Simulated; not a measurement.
Results of a calculation; reference values are marked as such.
Problem. These are the eigenvalues of the occupied orbitals of an atom or ion with whole-number occupations (eV). Level of theory: Dirac Kohn-Sham, PBE, spin-unpolarised, spherical densities, finite nucleus; Fermi nuclear charge, rms radius of each element as measured or else 0.836 A^(1/3) + 0.57 fm (a radial shooting solver on a logarithmic mesh with Libxc functionals).

1s1/2: -137308.9
2s1/2: -28051.62
2p1/2: -27219.96
2p3/2: -21952.20
3s1/2: -8816.413
3p1/2: -8433.151
3p3/2: -7184.351
3d3/2: -6584.363
3d5/2: -6340.070
4s1/2: -3734.981
4p1/2: -3559.100
4p3/2: -3178.284
4d3/2: -2904.364
4d5/2: -2831.361
4f5/2: -2493.909

Which element is it, and in what charge state? The configuration may be excited. Open shells, if any, fill j = l - 1/2 first.

Solution. Z = 98, californium, charge +48: Cf48+ in [Kr] 4d10 4f4. The list shows which subshells hold electrons but not how many an open one holds; the 1s level, -5046 hartree, gives Z - s = 100.5 by -(Z - s)^2/2, which with screening and relativity narrows Z to a few neighbours, and the depths of the outer levels then fix element, charge and occupations together.

Time and hardware: the calculation behind this took 0.1 s of wall time on one thread (processor not recorded).
